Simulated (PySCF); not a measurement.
Computed with PBE0-D3(BJ)/def2-TZVP in PySCF.

```python
import json, numpy as np
from pyscf import gto, dft
from fastk import lowrank_exchange
atoms = """
C      1.667631    -0.392852     0.071981
C      0.499937    -0.131049    -0.001435
C     -0.918491     0.162898    -0.093740
F     -1.164413     1.511828     0.060579
H      2.705520    -0.620144     0.138025
H     -1.306317    -0.142735    -1.070316
H     -1.468364    -0.373058     0.685930
"""
def scf(charge, spin, dm0=None):
    mol = gto.M(atom=atoms, basis='def2-tzvp', ecp={}, charge=charge, spin=spin, verbose=4, max_memory=3780)
    mf = dft.KS(mol, xc='pbe0').density_fit(auxbasis="def2-universal-jkfit")
    mf.disp = 'd3bj'
    mf.grids.level = 3
    mf.conv_tol = 1e-8
    mf.max_cycle = 60
    mf.kernel(dm0)
    if not mf.converged:
        mf = mf.newton().run(mf.mo_coeff, mf.mo_occ).undo_soscf()
    return mf
mf = scf(0, 0)
lowrank_exchange(mf)  # same exchange matrices as the stock routine, built faster for response steps
e, occ = np.ravel(mf.mo_energy), np.ravel(mf.mo_occ)
ev = 27.211386245988
occupied, empty = np.sort(e[occ > 0]) * ev, np.sort(e[occ == 0]) * ev
print("highest occupied levels (eV):", np.round(occupied[-6:], 3))
print("lowest empty levels (eV):", np.round(empty[:6], 3))
res = dict(converged=bool(mf.converged), energy=mf.e_tot, dispersion=float(mf.get_dispersion()) if mf.do_disp() else 0.0, nlc=bool(mf.do_nlc()), nao=mf.mol.nao, cycles=mf.cycles,
           occupied=occupied[-8:].tolist(), empty=empty[:8].tolist(), dipole=mf.dip_moment().tolist(), s2=float(mf.spin_square()[0]),
           mulliken=mf.mulliken_pop(verbose=3)[1].tolist(), meta_lowdin=mf.mulliken_meta(verbose=3)[1].tolist())
mf.grids = dft.gen_grid.Grids(mf.mol).set(level=1).build()  # coarser grid for the response steps
for singlet, n in ((True, 6), (False, 3)):
    td = mf.TDA(); td.singlet = singlet; td.nstates = n; td.conv_tol = 1e-4; td.kernel(); td.analyze(verbose=3)
    res["singlets" if singlet else "triplets"] = dict(e=(td.e * ev).tolist(), converged=np.ravel(td.converged).tolist(), f=td.oscillator_strength().tolist() if singlet else None)
dm = mf.make_rdm1()
res["vertical"] = []
for charge, spin in [(1, 1)]:
    ion = scf(charge, spin, np.array([dm / 2, dm / 2]) if dm.ndim == 2 else dm.sum(0))
    res["vertical"].append(dict(charge=charge, spin=spin, energy=ion.e_tot, converged=bool(ion.converged), s2=float(ion.spin_square()[0]), homo=float(np.ravel(ion.mo_energy)[np.ravel(ion.mo_occ) > 0].max() * ev)))
json.dump(res, open("result.json", "w"))
```

Output (fastk is a local helper that only speeds up exchange builds; the second block of atomic charges is the meta-Löwdin one):

```
nuclear repulsion = 99.9217334081816
number of shells = 56
number of NR pGTOs = 208
number of NR cGTOs = 142
basis = def2-tzvp
ecp = {}

******** <class 'pyscf.df.df_jk.DFRKS'> ********
method = DFRKS
initial guess = minao
damping factor = 0
level_shift factor = 0
DIIS = <class 'pyscf.scf.diis.CDIIS'>
diis_start_cycle = 1
diis_space = 8
diis_damp = 0
SCF conv_tol = 1e-08
SCF conv_tol_grad = None
SCF max_cycles = 60
direct_scf = False
XC library pyscf.dft.libxc version 7.1.2
    S. Lehtola, C. Steigemann, M. J. T. Oliveira, and M. A. L. Marques,  SoftwareX 7, 1–5 (2018)
XC functionals = pbe0
    C. Adamo and V. Barone,  J. Chem. Phys. 110, 6158 (1999)
    M. Ernzerhof and G. E. Scuseria,  J. Chem. Phys. 110, 5029 (1999)
radial grids:
    Treutler-Ahlrichs [JCP 102, 346 (1995); DOI:10.1063/1.469408] (M4) radial grids

becke partition: Becke, JCP 88, 2547 (1988); DOI:10.1063/1.454033
grids dens level: 3
symmetrized grids: False
small_rho_cutoff = 0
Initial guess from minao.
tot grids = 86040
******** <class 'pyscf.df.df.DF'> ********
auxbasis = def2-universal-jkfit
Calc dispersion correction with DFTD3.
Parameters: xc=pbe0, version=d3bj, atm=False
init E= -216.124415053735
  HOMO = -0.325148419791354  LUMO = -0.0605548853449314  gap/eV = 7.19996
cycle= 1 E= -215.677950761948  delta_E= 0.446  |g|= 0.529  |ddm|= 2.66
  HOMO = -0.254575418254609  LUMO = 0.0254518564236754  gap/eV = 7.61993
cycle= 2 E= -215.644596773171  delta_E= 0.0334  |g|= 0.721  |ddm|= 2.11
  HOMO = -0.291487821701636  LUMO = 0.00697425878432512  gap/eV = 8.12157
cycle= 3 E= -215.727322968628  delta_E= -0.0827  |g|= 0.096  |ddm|= 1.47
  HOMO = -0.304441591626977  LUMO = -0.000461471696414861  gap/eV = 8.27172
cycle= 4 E= -215.728638141445  delta_E= -0.00132  |g|= 0.0535  |ddm|= 0.0921
  HOMO = -0.302771858164081  LUMO = 0.00136228956823103  gap/eV = 8.27591
cycle= 5 E= -215.729250680291  delta_E= -0.000613  |g|= 0.0191  |ddm|= 0.0568
  HOMO = -0.30085461616963  LUMO = 0.0023706948164488  gap/eV = 8.25118
cycle= 6 E= -215.729333782679  delta_E= -8.31e-05  |g|= 0.00308  |ddm|= 0.0241
  HOMO = -0.301098103421064  LUMO = 0.00229352174013187  gap/eV = 8.25571
cycle= 7 E= -215.729336029884  delta_E= -2.25e-06  |g|= 0.000592  |ddm|= 0.00381
  HOMO = -0.301153710376063  LUMO = 0.00222842243695354  gap/eV = 8.25545
cycle= 8 E= -215.729336104563  delta_E= -7.47e-08  |g|= 0.0001  |ddm|= 0.00136
  HOMO = -0.301141676449176  LUMO = 0.00224050328771597  gap/eV = 8.25545
cycle= 9 E= -215.729336106802  delta_E= -2.24e-09  |g|= 1.21e-05  |ddm|= 0.000273
  HOMO = -0.301142095034288  LUMO = 0.00224024995644712  gap/eV = 8.25545
Extra cycle  E= -215.729336106828  delta_E= -2.62e-11  |g|= 7.27e-06  |ddm|= 6.97e-05
converged SCF energy = -215.729336106828
highest occupied levels (eV): [-14.317 -14.285 -10.738 -10.535  -8.568  -8.194]
lowest empty levels (eV): [0.061 0.858 1.717 2.192 3.331 3.672]
Calc dispersion correction with DFTD3.
Parameters: xc=pbe0, version=d3bj, atm=False
Dipole moment(X, Y, Z, Debye):  0.20426, -1.69520, -0.20348
 ** Mulliken atomic charges  **
charge of    0C =     -0.08165
charge of    1C =     -0.08134
charge of    2C =     -0.07348
charge of    3F =     -0.21321
charge of    4H =      0.18346
charge of    5H =      0.13311
charge of    6H =      0.13310
 ** Mulliken atomic charges  **
charge of    0C =     -0.18691
charge of    1C =     -0.04517
charge of    2C =      0.07994
charge of    3F =     -0.31117
charge of    4H =      0.17980
charge of    5H =      0.14175
charge of    6H =      0.14176
tot grids = 28256

******** <class 'pyscf.tdscf.rks.TDA'> for <class 'pyscf.df.df_jk.DFRKS'> ********
nstates = 6 singlet
deg_eia_thresh = 1.000e-03
wfnsym = None
conv_tol = 0.0001
eigh lindep = 1e-12
eigh level_shift = 0
eigh max_cycle = 100

Excitation energies (eV)
[6.170235   6.8411825  7.2309955  8.56255278 8.86793856 8.94503487]

** Singlet excitation energies and oscillator strengths **
Excited State   1:      6.17024 eV    200.94 nm  f=0.0003
Excited State   2:      6.84118 eV    181.23 nm  f=0.0045
Excited State   3:      7.23100 eV    171.46 nm  f=0.0001
Excited State   4:      8.56255 eV    144.80 nm  f=0.0007
Excited State   5:      8.86794 eV    139.81 nm  f=0.0019
Excited State   6:      8.94503 eV    138.61 nm  f=0.0794

******** <class 'pyscf.tdscf.rks.TDA'> for <class 'pyscf.df.df_jk.DFRKS'> ********
nstates = 3 triplet
deg_eia_thresh = 1.000e-03
wfnsym = None
conv_tol = 0.0001
eigh lindep = 1e-12
eigh level_shift = 0
eigh max_cycle = 100

Excitation energies (eV)
[5.2291763  5.56275987 5.83855458]

** Triplet excitation energies and oscillator strengths **
Excited State   1:      5.22918 eV    237.10 nm  f=0.0000
Excited State   2:      5.56276 eV    222.88 nm  f=0.0000
Excited State   3:      5.83855 eV    212.35 nm  f=0.0000

nuclear repulsion = 99.9217334081816
number of shells = 56
number of NR pGTOs = 208
number of NR cGTOs = 142
basis = def2-tzvp
ecp = {}

******** <class 'pyscf.df.df_jk.DFUKS'> ********
method = DFUKS
initial guess = minao
damping factor = 0
level_shift factor = 0
DIIS = <class 'pyscf.scf.diis.CDIIS'>
diis_start_cycle = 1
diis_space = 8
diis_damp = 0
SCF conv_tol = 1e-08
SCF conv_tol_grad = None
SCF max_cycles = 60
direct_scf = False
number electrons alpha = 15  beta = 14
XC library pyscf.dft.libxc version 7.1.2
    S. Lehtola, C. Steigemann, M. J. T. Oliveira, and M. A. L. Marques,  SoftwareX 7, 1–5 (2018)
XC functionals = pbe0
    C. Adamo and V. Barone,  J. Chem. Phys. 110, 6158 (1999)
    M. Ernzerhof and G. E. Scuseria,  J. Chem. Phys. 110, 5029 (1999)
radial grids:
    Treutler-Ahlrichs [JCP 102, 346 (1995); DOI:10.1063/1.469408] (M4) radial grids

becke partition: Becke, JCP 88, 2547 (1988); DOI:10.1063/1.454033
grids dens level: 3
symmetrized grids: False
small_rho_cutoff = 0
tot grids = 86040
******** <class 'pyscf.df.df.DF'> ********
auxbasis = def2-universal-jkfit
Calc dispersion correction with DFTD3.
Parameters: xc=pbe0, version=d3bj, atm=False
init E= -215.729336106828
  alpha nocc = 15  HOMO = -0.301141329055376  LUMO = 0.00224089040926501
  beta  nocc = 14  HOMO = -0.31485163704583  LUMO = -0.301141329055378

WARN: HOMO -0.301141329055376 >= LUMO -0.301141329055378

cycle= 1 E= -215.290021575452  delta_E= 0.439  |g|= 0.259  |ddm|= 0.404
  alpha nocc = 15  HOMO = -0.6003294809889  LUMO = -0.339394050632336
  beta  nocc = 14  HOMO = -0.62003832728746  LUMO = -0.557442768050699
  HOMO = -0.600329480989  LUMO = -0.557442768051  gap/eV = 1.16701
cycle= 2 E= -215.214868608287  delta_E= 0.0752  |g|= 0.463  |ddm|= 1.02
  alpha nocc = 15  HOMO = -0.630210639638876  LUMO = -0.276227484725386
  beta  nocc = 14  HOMO = -0.620934237919968  LUMO = -0.510318636057658
  HOMO = -0.62093423792  LUMO = -0.510318636058  gap/eV = 3.01000
cycle= 3 E= -215.327695682907  delta_E= -0.113  |g|= 0.167  |ddm|= 0.457
  alpha nocc = 15  HOMO = -0.610143976141176  LUMO = -0.259894145616947
  beta  nocc = 14  HOMO = -0.604993743644236  LUMO = -0.490748259064386
  HOMO = -0.604993743644  LUMO = -0.490748259064  gap/eV = 3.10878
cycle= 4 E= -215.336446374563  delta_E= -0.00875  |g|= 0.028  |ddm|= 0.174
  alpha nocc = 15  HOMO = -0.603778984627792  LUMO = -0.258037110718245
  beta  nocc = 14  HOMO = -0.604496018976972  LUMO = -0.483729709407342
  HOMO = -0.603778984628  LUMO = -0.483729709407  gap/eV = 3.26671
cycle= 5 E= -215.336791613383  delta_E= -0.000345  |g|= 0.0183  |ddm|= 0.0338
  alpha nocc = 15  HOMO = -0.603349486061861  LUMO = -0.258364061363409
  beta  nocc = 14  HOMO = -0.604738220760655  LUMO = -0.482534968906965
  HOMO = -0.603349486062  LUMO = -0.482534968907  gap/eV = 3.28753
cycle= 6 E= -215.33694927823  delta_E= -0.000158  |g|= 0.00612  |ddm|= 0.0166
  alpha nocc = 15  HOMO = -0.603065117468295  LUMO = -0.258918117171383
  beta  nocc = 14  HOMO = -0.605640952981657  LUMO = -0.482445481139354
  HOMO = -0.603065117468  LUMO = -0.482445481139  gap/eV = 3.28223
cycle= 7 E= -215.336970580523  delta_E= -2.13e-05  |g|= 0.00428  |ddm|= 0.00894
  alpha nocc = 15  HOMO = -0.602617531511948  LUMO = -0.259085480877754
  beta  nocc = 14  HOMO = -0.605550085624073  LUMO = -0.482439789872103
  HOMO = -0.602617531512  LUMO = -0.482439789872  gap/eV = 3.27020
cycle= 8 E= -215.336981524138  delta_E= -1.09e-05  |g|= 0.00195  |ddm|= 0.00368
  alpha nocc = 15  HOMO = -0.602128716980653  LUMO = -0.259319694485182
  beta  nocc = 14  HOMO = -0.60550540056122  LUMO = -0.482493059536708
  HOMO = -0.602128716981  LUMO = -0.482493059537  gap/eV = 3.25545
cycle= 9 E= -215.3369842779  delta_E= -2.75e-06  |g|= 0.000407  |ddm|= 0.0041
  alpha nocc = 15  HOMO = -0.601977072125271  LUMO = -0.259324359053259
  beta  nocc = 14  HOMO = -0.60548306240683  LUMO = -0.482481035166529
  HOMO = -0.601977072125  LUMO = -0.482481035167  gap/eV = 3.25165
cycle= 10 E= -215.336984506104  delta_E= -2.28e-07  |g|= 0.000139  |ddm|= 0.00114
  alpha nocc = 15  HOMO = -0.601994074474255  LUMO = -0.259320745231719
  beta  nocc = 14  HOMO = -0.6055103248334  LUMO = -0.482485622711799
  HOMO = -0.601994074474  LUMO = -0.482485622712  gap/eV = 3.25199
cycle= 11 E= -215.336984543859  delta_E= -3.78e-08  |g|= 7.07e-05  |ddm|= 0.000339
  alpha nocc = 15  HOMO = -0.601978020872638  LUMO = -0.259329115731823
  beta  nocc = 14  HOMO = -0.605506134972291  LUMO = -0.482489070273822
  HOMO = -0.601978020873  LUMO = -0.482489070274  gap/eV = 3.25146
cycle= 12 E= -215.336984557241  delta_E= -1.34e-08  |g|= 3.28e-05  |ddm|= 0.000234
  alpha nocc = 15  HOMO = -0.601983755135209  LUMO = -0.259321308193659
  beta  nocc = 14  HOMO = -0.605504084198954  LUMO = -0.482484585731772
  HOMO = -0.601983755135  LUMO = -0.482484585732  gap/eV = 3.25174
cycle= 13 E= -215.336984558758  delta_E= -1.52e-09  |g|= 1.14e-05  |ddm|= 7.06e-05
  alpha nocc = 15  HOMO = -0.601988578899366  LUMO = -0.259322872263198
  beta  nocc = 14  HOMO = -0.605508001077204  LUMO = -0.482486567341976
  HOMO = -0.601988578899  LUMO = -0.482486567342  gap/eV = 3.25182
Extra cycle  E= -215.33698455896  delta_E= -2.03e-10  |g|= 9.04e-06  |ddm|= 2.57e-05
converged SCF energy = -215.33698455896  <S^2> = 0.75349187  2S+1 = 2.0034888
```

Cost: around 50 core-seconds (rough).
